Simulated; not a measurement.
Results of a calculation; reference values are marked as such.
Correlation energies from several functionals, in hartree. Species: Ca [Ar] 4s2; Cu+ [Ar] 3d10. Level of theory: non-relativistic Kohn-Sham, r2SCAN, spin-polarised, spherical densities, point nucleus; meta-GGA in the generalised Kohn-Sham scheme (a radial shooting solver on a logarithmic mesh with Libxc functionals). Every spin shell is full or empty, so the densities are truly spherical. Functionals are evaluated on that one density, not self-consistently.

PW92: Ca -1.5758; Cu+ -2.5158
VWN5: Ca -1.5828; Cu+ -2.5278
Wigner: Ca -1.0187; Cu+ -1.4926
PBE: Ca -0.77471; Cu+ -1.3290
PBEsol: Ca -0.90035; Cu+ -1.5212
LYP: Ca -0.83116; Cu+ -1.3509
P86: Ca -0.88953; Cu+ -1.5046
AM05: Ca -1.4323; Cu+ -2.3165
OP (B88): Ca -0.79599; Cu+ -1.3077
TPSS: Ca -0.78014; Cu+ -1.3322
SCAN: Ca -0.77112; Cu+ -1.3414
r2SCAN: Ca -0.77833; Cu+ -1.3478
B95: Ca -0.91184; Cu+ -1.5870

Timing: of two timed runs behind this, the shorter took 0.22 s of wall time and the longer 0.24 s, on one thread (processor not recorded).
